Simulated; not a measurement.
Relaxing a trial structure of CHBF2Ge

The starting geometry of this gas-phase singlet was optimised with GFN2-xTB; its bonds are those of `FB=[CH][Ge][F]`.

```xyz
6

C     0.2233   -1.6993    1.2709
B    -0.6665   -0.7650    0.7715
F    -1.3688    0.0865    0.1195
F     1.3746   -1.4268   -1.3691
Ge    1.7064   -2.3857    0.1486
H     0.2454   -2.1569    2.2450
```

Where would you expect an optimisation with B3LYP-D3(BJ)/def2-SVP to take it?

It rearranges to `FB(F)[CH]=[Ge]`. Distances that change by over a tenth: C1–B2 (1.38 → 1.53 Å). Contacts that open: F4–Ge5 (1.83 → 2.95 Å). Contacts that close: B2–F4 (3.03 → 1.35 Å).

The energy falls by 1.28 eV over 24 steps:

| step | E − E(last) (eV) |
| --- | --- |
| 1 | 1.283 |
| 4 | 1.165 |
| 6 | 1.154 |
| 9 | 1.124 |
| 11 | 0.733 |
| 14 | 0.100 |
| 16 | 0.035 |
| 19 | 0.006 |
| 21 | 0.000 |
| 24 | 0.000 |

Final geometry (Å):

```tsv
atom	x (Å)	y (Å)	z (Å)
C	0.4601	-1.8449	1.1596
B	-0.1199	-0.8987	0.1130
F	-1.1787	-0.1173	0.2969
F	0.4507	-0.8131	-1.1076
Ge	1.9055	-2.7584	0.5735
H	-0.0032	-1.9150	2.1508
```

The end wasn't checked by frequencies. Run with an electronic-structure code, 86 s on 1 thread of Arm Neoverse V1, with other jobs on the host.
